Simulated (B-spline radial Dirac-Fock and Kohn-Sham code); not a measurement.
**Db⁵⁺: L2-M45M45 lines in intermediate coupling**

System: dubnium as Db⁵⁺ in the configuration [Rn] 5f14 (predicted ground configuration).

Model: Dirac-Fock ΔSCF + Breit + QED. Program: a B-spline atomic structure program. The two-hole levels come from diagonalising the Coulomb interaction among the jj configurations; intensities are independent-particle Coulomb rates. Kinetic energies are from the vacuum level. The model has no electron correlation.

```
kinetic energy (eV)  J  leading jj holes (weight)  leading LS term (weight)
            19686.8  0                M4M4 (1.00)                ³P0 (0.57)
            19722.4  2                M4M4 (1.00)                ³F2 (0.65)
            20037.6  4                M4M5 (1.00)                ¹G4 (0.82)
            20038.7  1                M4M5 (1.00)                ³P1 (1.00)
            20045.5  2                M4M5 (1.00)                ³P2 (0.51)
            20060.2  3                M4M5 (1.00)                ³F3 (1.00)
            20341.4  0                M5M5 (1.00)                ¹S0 (0.57)
            20372.2  2                M5M5 (1.00)                ¹D2 (0.48)
            20384.8  4                M5M5 (1.00)                ³F4 (0.82)
```

The intensity is shared as follows: 20037.6 eV 67.3 %, 19722.4 eV 18.3 %, 20060.2 eV 8.3 %, 19686.8 eV 1.5 %, 20372.2 eV 1.5 %, 20045.5 eV 1.3 %, 20038.7 eV 0.9 %, 20384.8 eV 0.8 %, 20341.4 eV 0.1 %.

The strongest line, by its leading LS label ¹G4, lies at 20037.6 eV. The mean weight of the leading component is 1.00 in jj and 0.71 in LS coupling, so jj labels describe these levels better.

Values without a named source are computed, but for edge energies of neutral atoms, which are taken from tables.
